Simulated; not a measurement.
Kinetic energies: the exact non-interacting value of the Kohn-Sham orbitals and orbital-free approximations, as 100 (|E| - |E exact|)/|E exact|, negative where the magnitude is too small. Species: Rg [Rn] 5f14 6d10 7s1; Am83+ [Ne] 3s2; B+ [He] 2s2; N3+ [He] 2s2. Calculated with a radial shooting solver on a logarithmic mesh with Libxc functionals: non-relativistic Kohn-Sham, exchange-only LDA, spin-polarised, spherical densities, point nucleus. Every spin shell is full or empty, so the densities are truly spherical. Functionals are evaluated on that one density, not self-consistently.

[
 {"functional": "exact (hartree)", "Rg": "40057.0", "Am83+": "18057.4", "B+": "23.7860", "N3+": "50.4283"},
 {"functional": "Thomas-Fermi", "Rg": "-4.14", "Am83+": "-6.44", "B+": "-10.38", "N3+": "-10.61"},
 {"functional": "von Weizsacker", "Rg": "-68.32", "Am83+": "-47.30", "B+": "-8.23", "N3+": "-10.14"},
 {"functional": "TF + vW", "Rg": "+27.53", "Am83+": "+46.25", "B+": "+81.39", "N3+": "+79.24"},
 {"functional": "TF + vW/9", "Rg": "-0.62", "Am83+": "-0.59", "B+": "-0.18", "N3+": "-0.63"},
 {"functional": "TF + vW/5", "Rg": "+2.19", "Am83+": "+4.10", "B+": "+7.98", "N3+": "+7.36"},
 {"functional": "LC94", "Rg": "+0.04", "Am83+": "+0.12", "B+": "-0.18", "N3+": "-0.60"},
 {"functional": "APBEK", "Rg": "+0.05", "Am83+": "+0.21", "B+": "-0.16", "N3+": "-0.57"},
 {"functional": "Perdew 92", "Rg": "-0.62", "Am83+": "-0.58", "B+": "-0.16", "N3+": "-0.61"},
 {"functional": "Thakkar", "Rg": "-0.86", "Am83+": "-0.27", "B+": "+0.04", "N3+": "-0.40"},
 {"functional": "Pearson", "Rg": "-0.74", "Am83+": "-1.31", "B+": "-4.39", "N3+": "-4.72"},
 {"functional": "LKT", "Rg": "+14.07", "Am83+": "+25.84", "B+": "+52.75", "N3+": "+51.04"},
 {"functional": "PG1", "Rg": "+10.93", "Am83+": "+20.77", "B+": "+45.40", "N3+": "+43.79"},
 {"functional": "DePristo-Kress", "Rg": "-0.20", "Am83+": "0.00", "B+": "-1.61", "N3+": "-1.94"},
 {"functional": "Ernzerhof", "Rg": "-0.45", "Am83+": "-0.05", "B+": "+1.84", "N3+": "+1.33"}
]

Time and hardware: 4 timed runs behind this took 0.12 to 0.52 s of wall time each, on one thread of Arm Neoverse N1. The hosts were shared with other jobs, which can slow a run.
